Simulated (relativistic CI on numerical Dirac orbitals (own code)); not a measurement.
## Sensitivity of the levels of Db³¹⁺ to α and to the nuclear radius

Calculated at this level of theory: Dirac-Coulomb-Breit CI, separate exchange-only KLI orbitals for each configuration, derivatives by finite differences, unscaled Slater integrals, QED left out (own radial code, finite nucleus).

Configuration list (outside the closed core [Kr] 4d10 4f14): 5s²5p⁶5d⁶, 5s²5p⁶5d⁵5f, 5s²5p⁴5d⁸, 5s²5p⁶5d⁵6s, 5s5p⁶5d⁷, 5s²5p⁶5d⁴6s², 5p⁶5d⁸, 5s5p⁶5d⁶6s. Levels of other configurations are missing.

With x = (α/α₀)² − 1 an excitation energy changes as ω = ω₀ + qx; K = 2q/ω₀ is the relative enhancement. Terms are leading LS components, so labels can repeat. The field-shift factor is F = δν/δ⟨r²⟩ for the transition from the lowest level.

Lowest level 5s²5p⁶5d⁶ ³F4.

| Level | ω₀ (cm⁻¹) | q (cm⁻¹) | K | F (GHz/fm²) |
| --- | --- | --- | --- | --- |
| 5s²5p⁶5d⁶ ³P2 | 16346 | 1651 | 0.202 | -2.55 |
| 5s²5p⁶5d⁶ ³P0 | 58297 | 9022 | 0.31 | 4.43 |
| 5s²5p⁶5d⁶ ⁵D3 | 185016 | 208500 | 2.25 | 48.9 |
| 5s²5p⁶5d⁶ ⁵D4 | 189649 | 203600 | 2.15 | 49 |
| 5s²5p⁶5d⁶ ⁵D1 | 194969 | 208500 | 2.14 | 49.6 |
| 5s²5p⁶5d⁶ ³G5 | 212002 | 203800 | 1.92 | 49.5 |
| 5s²5p⁶5d⁶ ³H6 | 214845 | 203600 | 1.9 | 49.7 |
| 5s²5p⁶5d⁶ ³F2 | 223906 | 206100 | 1.84 | 45.4 |
| 5s²5p⁶5d⁶ ³D3 | 228885 | 206200 | 1.8 | 51.1 |
| 5s²5p⁶5d⁶ ³P0 | 247659 | 202600 | 1.64 | 51.3 |
| 5s²5p⁶5d⁶ ³P1 | 259170 | 209000 | 1.61 | 51.7 |
| 5s²5p⁶5d⁶ ³D2 | 262093 | 212900 | 1.62 | 53.4 |
| 5s²5p⁶5d⁶ ¹G4 | 262725 | 208800 | 1.59 | 52.1 |
| 5s²5p⁶5d⁶ ³F3 | 265791 | 205300 | 1.55 | 51.2 |
| 5s²5p⁶5d⁶ ⁵D2 | 383893 | 414100 | 2.16 | 94.6 |
| 5s²5p⁶5d⁶ ⁵D0 | 389687 | 410800 | 2.11 | 100 |
| 5s²5p⁶5d⁶ ³H4 | 402114 | 411200 | 2.05 | 96.5 |
| 5s²5p⁶5d⁶ ⁵D3 | 407337 | 409500 | 2.01 | 97 |
| 5s²5p⁶5d⁶ ³H5 | 414885 | 411800 | 1.99 | 98.6 |
| 5s²5p⁶5d⁶ ¹I6 | 426281 | 410300 | 1.92 | 99.5 |
| 5s²5p⁶5d⁶ ³F3 | 427605 | 413500 | 1.93 | 100 |
| 5s²5p⁶5d⁶ ³D1 | 429573 | 408300 | 1.9 | 97.6 |
| 5s²5p⁶5d⁶ ¹G4 | 439800 | 408900 | 1.86 | 101 |

At this charge energies of transitions that change n are usually good to better than 1 %, and those within a shell (Δn = 0) to a few per cent. Terms inside the open d or f shell come out 10 to 20 % too wide with unscaled integrals.
